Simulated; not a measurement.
Values are calculated unless marked as measured or tabulated.
All-electron atom: Lv I in [Rn] 5f14 6d10 7s2 7p4 (a chosen configuration; the ground configuration is not known).

Level of theory: Dirac Kohn-Sham, PBE, spin-unpolarised, spherical densities, finite nucleus; open shells fill j = l - 1/2 first; Fermi nuclear charge, rms radius 6.12 fm (estimated from 0.836 A^(1/3) + 0.57 fm) (a radial shooting solver on a logarithmic mesh with Libxc functionals).

Energy parts (hartree):
| part | energy |
|---|---|
| total | -52239.4083 |
| kinetic | 77911.8276 |
| electron-nucleus | -147743.4250 |
| Hartree | 18349.1800 |
| exchange-correlation | -756.9910 |

Orbitals (lengths in bohr, moments of r in powers of bohr; r(max) is where P^2 peaks):
\begin{tabular}{lrrr}
orbital & occ. & eigenvalue (hartree) & r(max) \\ \hline
1s1/2 & 2 & -7753.343 & 0.004763 \\
2s1/2 & 2 & -1604.049 & 0.03223 \\
2p1/2 & 2 & -1569.976 & 0.02033 \\
2p3/2 & 4 & -1080.532 & 0.03314 \\
3s1/2 & 2 & -433.6186 & 0.09351 \\
3p1/2 & 2 & -415.5092 & 0.08446 \\
3p3/2 & 4 & -296.4207 & 0.1091 \\
3d3/2 & 4 & -266.6751 & 0.08220 \\
3d5/2 & 6 & -247.3276 & 0.08808 \\
4s1/2 & 2 & -126.2972 & 0.2075 \\
4p1/2 & 2 & -117.0889 & 0.2012 \\
4p3/2 & 4 & -82.75301 & 0.2460 \\
4d3/2 & 4 & -68.16073 & 0.2320 \\
4d5/2 & 6 & -62.85075 & 0.2431 \\
4f5/2 & 6 & -43.75800 & 0.1977 \\
4f7/2 & 8 & -42.17741 & 0.2024 \\
5s1/2 & 2 & -34.10709 & 0.4117 \\
5p1/2 & 2 & -29.86102 & 0.4135 \\
5p3/2 & 4 & -19.77587 & 0.4963 \\
5d3/2 & 4 & -13.52190 & 0.5098 \\
5d5/2 & 6 & -12.13343 & 0.5322 \\
5f5/2 & 6 & -4.66757 & 0.5619 \\
5f7/2 & 8 & -4.35423 & 0.5736 \\
6s1/2 & 2 & -6.87547 & 0.8033 \\
6p1/2 & 2 & -5.25273 & 0.8357 \\
6p3/2 & 4 & -2.95019 & 1.023 \\
6d3/2 & 4 & -1.02756 & 1.182 \\
6d5/2 & 6 & -0.82405 & 1.250 \\
7s1/2 & 2 & -0.73817 & 1.753 \\
7p1/2 & 2 & -0.35742 & 1.993 \\
7p3/2 & 2 & -0.13166 & 2.754 \\
\end{tabular}

The highest occupied level is 7p3/2 at -3.583 eV. The density falls to 0.001 e/bohr^3 at r = 4.84 bohr.

The run behind this took 0.21 s (wall time) on one thread (processor not recorded).
